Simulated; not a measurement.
Someone proposes this structure and relaxes it. Ge(Me)4 (intended: SMILES [CH3][Ge]([CH3])([CH3])[CH3]), positions of C1 and Ge2 exchanged.

```xyz
17

C      0.0023     0.0003     0.0011
Ge    -0.2048    -1.0613    -1.6657
C     -0.0768     1.9403    -0.4334
C     -1.4700    -0.4526     1.2600
C      1.7520    -0.4274     0.8408
H     -1.1527    -0.8399    -2.1496
H     -0.1752    -2.1270    -1.4504
H      0.5941    -0.8346    -2.3662
H      0.3539     2.5349     0.3697
H     -1.1067     2.2612    -0.5759
H      0.4758     2.1552    -1.3463
H     -2.4352    -0.2429     0.8069
H     -1.4410    -1.5051     1.5231
H     -1.3918     0.1279     2.1749
H      1.8424    -1.4939     1.0217
H      2.5731    -0.1241     0.1982
H      1.8605     0.0890     1.7911
```
Charge 0, spin multiplicity 1.

Level of theory: PBE/def2-TZVP, restricted as run.

After 8 energy evaluations the energy has fallen by 1456.1 kJ/mol and it rearranges, SMILES C[C](C)(C)[GeH3]. Against the start: Newly counted as bonds: C1–C3 (1.99 → 1.53 Å), C1–C4 (1.99 → 1.53 Å), C1–C5 (1.99 → 1.53 Å). The end point (C3v): minimum.

Final geometry:
Bond lengths (Å): C1–Ge2 2.001, C1–C3 1.535, C1–C4 1.535, C1–C5 1.535, Ge2–H6 1.552, Ge2–H7 1.552, Ge2–H8 1.552, C3–H9 1.105, C3–H10 1.101, C3–H11 1.101, C4–H12 1.101, C4–H13 1.101, C4–H14 1.105, C5–H15 1.101, C5–H16 1.101, C5–H17 1.105; angles (°): Ge2–C1–C3 108.8, Ge2–C1–C4 108.8, Ge2–C1–C5 108.7, C3–C1–C4 110.2, C3–C1–C5 110.2, C4–C1–C5 110.1, C1–Ge2–H6 110.4, C1–Ge2–H7 110.4, C1–Ge2–H8 110.3, H6–Ge2–H7 108.6, H6–Ge2–H8 108.6, H7–Ge2–H8 108.6, C1–C3–H9 110.1, C1–C3–H10 111.9, C1–C3–H11 111.9, H9–C3–H10 107.4, H9–C3–H11 107.4, H10–C3–H11 107.9, C1–C4–H12 111.9, C1–C4–H13 111.9, C1–C4–H14 110.1, H12–C4–H13 107.9, H12–C4–H14 107.4, H13–C4–H14 107.4, C1–C5–H15 111.9, C1–C5–H16 111.9, C1–C5–H17 110.1, H15–C5–H16 107.9, H15–C5–H17 107.4, H16–C5–H17 107.4.

Another start of this set ends 100.6 kJ/mol lower at this level (the intended structure, SMILES [CH3][Ge]([CH3])([CH3])[CH3]; Td). The multiplicity was held at 1; other spin states were not compared, and one may lie lower. Bonds are judged by distance (1.2 times the sum of covalent radii, 1.32 for bridging hydrogen, 1.5 where pieces are held stiffly; atoms across a flat four-ring of two O, N, S or halogen bridges, and doubly bridged s-block atoms, are not joined).
